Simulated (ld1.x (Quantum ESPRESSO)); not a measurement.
Scattering properties, TM potential for Ra (Z = 88)

* Element: radium (Ra)
* Generator: ld1.x (Quantum ESPRESSO) 7.5
* Type: norm-conserving Troullier–Martins (Kleinman–Bylander form)
* Functional: BP86
* Relativity: fully relativistic
* Frozen core: [Xe] 4f14 5d10
* Valence charge: 10
* Reference configuration: 6s2 6p6 6d0 7s2 7p0
* Partial waves: 6s (bound): rc 2.55 bohr; 6p (bound): rc 3.30 bohr; 5f channel at 0.35 Ry: rc 4.55 bohr; 6d (bound, empty): rc 4.20 bohr
* Local potential: the d channel
* Core correction: a·sin(br)/r model core inside 1.55 bohr

Open shells are filled in proportion to 2j + 1 (rel_dist='average').

Occupied shells without a wave of their own: 7s. They enter only through the test configuration that unscreens the potential, and ld1.x also counts them in the model core charge.

The phase is arctan(r·u′/u) with u = r·R(r), unwrapped; energies in Ry, scanned from -5 to 5 Ry. A pole is an energy at which the radial function vanishes at the test radius. The pseudo phase is shifted by a multiple of π to meet the all-electron one at the reference energy, and phase errors are pseudo minus all-electron; the curves can meet again beyond the range given. Levels narrower than the energy grid can be missing from the lists of poles. n/a: not evaluated, since a narrow level or a reset projector energy made the automatic matching unsafe.

```
channel  radius (bohr)  reference energy (Ry)  poles, all-electron      poles, pseudo  unbroken range about the reference energy with phases within 0.05 rad  phase error 1 Ry above the reference energy (rad)
      s           4.97                  -2.56           0.20, 2.68   0.04, 1.80, 4.41                                                             below -0.6                                             -0.000
   p1/2           4.97                  -1.53           0.65, 3.27         0.62, 3.10                                                                    n/a                                                n/a
   p3/2           4.97                  -1.12    -1.10, 0.90, 3.67  -1.10, 0.82, 3.22                                                             below -0.1                                             -0.031
   d3/2           4.97                  -0.12     0.09, 1.91, 4.91   0.11, 1.89, 4.62                                       not even at the reference energy                                             +0.160
   d5/2           4.97                  -0.10           0.13, 1.98   0.11, 1.89, 4.62                                       not even at the reference energy                                             -0.294
   f5/2           4.97                   0.35     0.31, 1.51, 3.78   0.31, 1.00, 3.06                                                             0.3 to 0.4                                             -0.214
   f7/2           4.97                   0.35     0.34, 1.53, 3.81   0.33, 0.99, 3.05                                                             0.3 to 0.4                                             -0.218
```

The potential misses its own reference levels by up to 0.5 eV. ld1.x takes every shell without a wave as core, so the model core holds the 7s electrons as well and exchange and correlation see them twice. This cancels in the reference configuration, but the file is broken for other ones, and its errors say nothing about a proper core correction.

Phases in the p1/2 channel:

| E (Ry) | all-electron | pseudo |
| --- | --- | --- |
| -5.00 | 1.478 | 1.478 |
| -4.48 | 1.473 | 1.473 |
| -3.96 | 1.466 | 1.466 |
| -3.44 | 1.457 | 1.457 |
| -2.92 | 1.446 | 1.446 |
| -2.40 | 1.432 | 1.432 |
| -1.88 | 1.408 | 1.408 |
| -1.36 | -1.753 | -1.753 |
| -0.84 | -1.831 | -1.831 |
| -0.32 | -2.124 | -2.130 |
| 0.20 | -4.403 | -4.422 |
| 0.72 | -4.734 | -4.744 |
| 1.24 | -4.894 | -4.920 |
| 1.76 | -5.839 | -6.449 |
| 2.28 | -7.646 | -7.691 |
| 2.80 | -7.795 | -7.815 |
| 3.32 | -7.859 | -7.878 |
| 3.84 | -7.913 | -7.947 |
| 4.36 | -8.000 | -8.145 |
| 4.88 | -8.498 | -10.570 |

The calculation behind this took 4.8 s on one thread (processor not recorded).
